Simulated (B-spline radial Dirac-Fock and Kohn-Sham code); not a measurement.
Photoemission from At³⁺ at 12000 eV, detector at θ = 54.7°, φ = 180°

System: At³⁺ in the configuration [Xe] 4f14 5d10 6s2 6p2. Model: Dirac-Hartree-Slater photoionisation with a Latter tail; cross sections with all multipoles, angular parameters from the dipole term and its interference with E2. Program: a B-spline atomic structure program. Thresholds are orbital energies of the model. For linearly polarised light dσ/dΩ = σ/(4π) [1 + β P₂(cos θ) + (δ + γ cos²θ) sin θ cos φ], with θ from the polarisation vector and φ the angle between the beam and the projection of the electron momentum on the plane normal to the polarisation. The dipole factor is 1 + βP₂ and the non-dipole term is the rest of the bracket. Open shells are filled statistically over j.

| subshell | threshold (eV) | σ (kb) | β | γ | δ | dipole factor | non-dipole term | dσ/dΩ (kb/sr) |
| --- | --- | --- | --- | --- | --- | --- | --- | --- |
| 3s | 4318.4 | 3.40 | 1.90 | -0.13 | -0.005 | 1.002 | +0.038 | 0.282 |
| 3p1/2 | 4024.8 | 4.47 | 1.58 | 0.34 | 0.006 | 1.001 | -0.098 | 0.321 |
| 3p3/2 | 3430.5 | 7.46 | 1.71 | 0.49 | 0.035 | 1.002 | -0.162 | 0.498 |
| 3d3/2 | 2943.5 | 3.89 | 1.27 | 1.49 | 0.180 | 1.001 | -0.553 | 0.139 |
| 3d5/2 | 2817.8 | 4.93 | 1.12 | 1.50 | 0.203 | 1.001 | -0.575 | 0.167 |
| 4s | 1053.9 | 0.959 | 1.91 | -0.19 | -0.005 | 1.002 | +0.055 | 0.0806 |
| 4p1/2 | 923.2 | 1.11 | 1.60 | 0.56 | 0.003 | 1.001 | -0.156 | 0.0747 |
| 4p3/2 | 773.7 | 1.80 | 1.74 | 0.71 | 0.029 | 1.002 | -0.218 | 0.112 |
| 4d3/2 | 559.1 | 0.850 | 1.26 | 1.61 | 0.160 | 1.001 | -0.570 | 0.0292 |
| 4d5/2 | 531.0 | 1.07 | 1.09 | 1.58 | 0.192 | 1.001 | -0.587 | 0.0353 |
| 4f5/2 | 249.6 | 0.0908 | 0.71 | 1.76 | 0.475 | 1.001 | -0.867 | 0.000967 |
| 4f7/2 | 242.8 | 0.109 | 0.68 | 1.72 | 0.495 | 1.001 | -0.872 | 0.00111 |
| 5s | 228.2 | 0.225 | 1.91 | -0.18 | -0.005 | 1.002 | +0.054 | 0.0189 |
| 5p1/2 | 180.6 | 0.234 | 1.60 | 0.61 | 0.002 | 1.001 | -0.169 | 0.0155 |
| 5p3/2 | 149.5 | 0.367 | 1.74 | 0.76 | 0.028 | 1.002 | -0.230 | 0.0226 |
| 5d3/2 | 80.58 | 0.130 | 1.25 | 1.63 | 0.156 | 1.001 | -0.573 | 0.00443 |
| 5d5/2 | 76.30 | 0.162 | 1.08 | 1.59 | 0.190 | 1.001 | -0.589 | 0.00530 |
| 6s | 51.97 | 0.0404 | 1.91 | -0.18 | -0.005 | 1.002 | +0.054 | 0.00339 |
| 6p1/2 | 39.63 | 0.0117 | 1.60 | 0.62 | 0.002 | 1.001 | -0.171 | 0.000773 |
| 6p3/2 | 35.02 | 0.0178 | 1.74 | 0.77 | 0.028 | 1.002 | -0.232 | 0.00109 |

Values without a named source are computed, but for edge energies of neutral atoms, which are taken from tables.
